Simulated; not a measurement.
Reactions of CH5ClO2Sn (`[CH3][Sn]([OH])([OH])[Cl]`).

Gas-phase electronic energies from the program, PBE0-D4/def2-TZVP geometries. CBS: MP2 limit from def2 TZ/QZ plus the TZ coupled-cluster correction, frozen cores. This one scheme is used for every species, atoms too. For atomizations the MP2-based limit and the directly extrapolated one differ by several kJ/mol either way, and by 10 to 25 for some Ge, Se and Sn compounds, so smaller differences from it don't rank the levels. DFT in def2-TZVPP. B3LYP here is the variant with VWN-RPA as its local correlation; programs differ in this. No spin–orbit coupling; open shells (•) take unrestricted orbitals. Spin–orbit coupling would lower the free atoms: a little for C, Cl, O; strongly for Sn. Elements past krypton have def2 core potentials. For Ge, Sn outer-core shells are correlated without core-valence functions, so the limit isn't a true one: a few kJ/mol of doubt a bond, and 10 to 20 or more in all where bonds break to atoms. Scalar relativity is left out up to krypton. Each species was taken in one conformer, which may not be the lowest.

```tsv
reaction	CCSD(T)/CBS(def2) (eV)
`[CH3][Sn]([OH])([OH])[Cl]` + H–F → `[OH][Sn]([OH])([F])[Cl]` + CH₄	-0.46
`[CH3][Sn]([OH])([OH])[Cl]` + H₂O → `[OH][Sn]([OH])([OH])[Cl]` + CH₄	-0.20
`[CH3][Sn]([OH])([OH])[Cl]` + H₂O → `[CH3][Sn]([OH])([OH])[OH]` + HCl	0.72
`[CH3][Sn]([OH])([OH])[Cl]` + `CSCF` → `CCSCF` + `[OH][SnH]([OH])[Cl]`	?
`[CH3][Sn]([OH])([OH])[Cl]` + `C[SiH](C)[GeH3]` → `[CH3][Sn]([CH3])([OH])[OH]` + `C[SiH](Cl)[GeH3]`	0.10
`[CH3][Sn]([OH])([OH])[Cl]` → C• + Cl• + 5 H• + 2 O• + Sn•	36.33
`[CH3][Sn]([OH])([OH])[Cl]` + H₂ → `[CH3][SnH]([OH])[Cl]` + H₂O	0.16
`[CH3][Sn]([OH])([OH])[Cl]` + H₂ → `[CH3][SnH]([OH])[OH]` + HCl	?
`[CH3][Sn]([OH])([OH])[Cl]` + `N=[C](O)[GeH3]` → `CO[C](=N)[GeH3]` + `[OH][SnH]([OH])[Cl]`	0.95
`[CH3][Sn]([OH])([OH])[Cl]` → `CCl` + `[OH][Sn][OH]`	?
```

**Question.** Fill in the missing values. (Best estimate.)

**Answer.** Computed: `[CH3][Sn]([OH])([OH])[Cl]` + `CSCF` → `CCSCF` + `[OH][SnH]([OH])[Cl]`: +0.47 eV; `[CH3][Sn]([OH])([OH])[Cl]` + H₂ → `[CH3][SnH]([OH])[OH]` + HCl: +0.92 eV; `[CH3][Sn]([OH])([OH])[Cl]` → `CCl` + `[OH][Sn][OH]`: +1.30 eV.

Largest T1 diagnostic: 0.018, for `[OH][Sn][OH]`.

Wall-clock times of runs on species here (2 to 14 atoms): PBE0-D4/def2-TZVPP single point (21 runs), 0.05 to 12 s each on 2 to 4 threads, plus one NVIDIA H100 GPU for one of the runs; PBE0-D4/def2-TZVP relaxation (21 runs), 0.15 s to 2.2 min each on 2 to 4 threads, plus one NVIDIA H100 GPU for one of the runs; CCSD(T)/def2-TZVPP single point (21 runs), 0.1 s to 11 min each on 2 to 4 threads, plus one NVIDIA H100 GPU for one of the runs; PBE0-D4/def2-TZVP vibrational analysis (19 runs), 0.15 s to 6.7 min each on 2 to 4 threads. They ran on various AMD EPYC, Arm Neoverse and Intel Xeon processors (where recorded). Some hosts and some GPUs were shared with other jobs. The program was a development build.
